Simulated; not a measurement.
Reaction (substitution at a C–C bond): `C=C(C)CS` + `[OH][Y]([OH])[OH]` → `C[O][Y]([OH])[OH]` + `C=CCS`

Gas-phase electronic energies from the program, PBE0-D4/def2-TZVP geometries. CCSD(T)/CBS adds triple-zeta CCSD(T) − MP2 to the extrapolated MP2 energy (def2 sets, frozen cores). Functionals use def2-TZVPP. B3LYP here is the variant with VWN-RPA as its local correlation; programs differ in this. Elements past krypton have def2 core potentials. For Y outer-core shells are correlated without core-valence functions, which leaves a few kJ/mol of doubt a bond. Each species was taken in one conformer, which may not be the lowest.

```csv
level,ΔE (kJ/mol)
PBE0-D4,71.9
B3LYP-D4,66.1
PBE,64.7
PBE0,68.0
B3LYP,59.0
MP2/def2-TZVPP,79.6
CCSD(T)/def2-TZVPP,70.7
MP2/def2-QZVPP,81.7
```

Problem. What does CCSD(T)/CBS give? (Estimate.)

Solution. The program gave: +74.9 kJ/mol. The listed levels differ from it by -3.0, -8.8, -10.2, -6.9, -15.9, 4.7, -4.2, 6.8 kJ/mol.

Largest T1 diagnostic among the species: 0.014.

The D4 term adds +7.0 kJ/mol with B3LYP and +3.8 kJ/mol with PBE0; it sums over pairs of atoms, weighted by their polarisabilities, and B3LYP, whose exchange is more repulsive, gets the larger term. In def2-TZVPP, CCSD(T) changes the Hartree–Fock value by +14.8 kJ/mol (the triples alone add +1.5 kJ/mol) and MP2 changes it by +23.7 kJ/mol.

CCSD(T)/CBS has its own doubt, a few kJ/mol and more with outer-core shells, so smaller differences from it don't rank the levels.

Wall times of runs on species here (7 to 13 atoms): PBE0-D4/def2-TZVPP single point (4 runs), 1.6 to 2.8 s each; MP2/def2-QZVPP single point (4 runs), 7 to 24 s each; PBE0-D4/def2-TZVP relaxation (4 runs), 17 to 23 s each; CCSD(T)/def2-TZVPP single point (4 runs), 33 s to 4.7 min each. They ran on 2 to 4 threads of Arm Neoverse V1 or Arm Neoverse V2 (where recorded). Some hosts were shared with other jobs. The program was a development build.
